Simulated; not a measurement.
Cu(C2H4)(OH) (C₂H₅CuO) was relaxed with PBE0-D4 (def2-SVP) in these states: charge +1 doublet, neutral singlet. The geometries follow in no particular order.

A:

```csv
atom,x (Å),y (Å),z (Å)
Cu1,-0.796,0.206,-0.308
C2,1.111,0.439,0.305
C3,0.645,-0.804,0.676
H4,1.715,0.572,-0.599
H5,1.100,1.281,1.006
H6,0.251,-0.985,1.682
H7,0.866,-1.695,0.078
O8,-2.395,0.612,-0.956
H9,-2.497,0.374,-1.884
```

B:

```xyz
9

Cu    0.493   -0.754    0.201
C    -0.266    1.258    0.038
C    -1.080    0.430   -0.674
H    -0.493    1.527    1.078
H     0.560    1.799   -0.443
H    -0.936    0.275   -1.751
H    -1.988    0.002   -0.230
O     1.454   -2.227    0.615
H     2.256   -2.310    1.167
```

Judge from the bond lengths which geometry belongs to which state (an estimate).

A is the neutral singlet (Cu1–C2 2.016 Å, Cu1–C3 2.016 Å, Cu1–O8 1.773 Å); B is the charge +1 doublet (Cu1–C2 2.157 Å, Cu1–C3 2.155 Å, Cu1–O8 1.806 Å).

Timing: of two timed runs behind this (PBE0-D4/def2-SVP relaxation; inputs of 9 atoms), the shorter took 16 s of wall time and the longer 2 min, on 4 threads of Arm Neoverse N1. The hosts were shared with other jobs. The program was a development build.
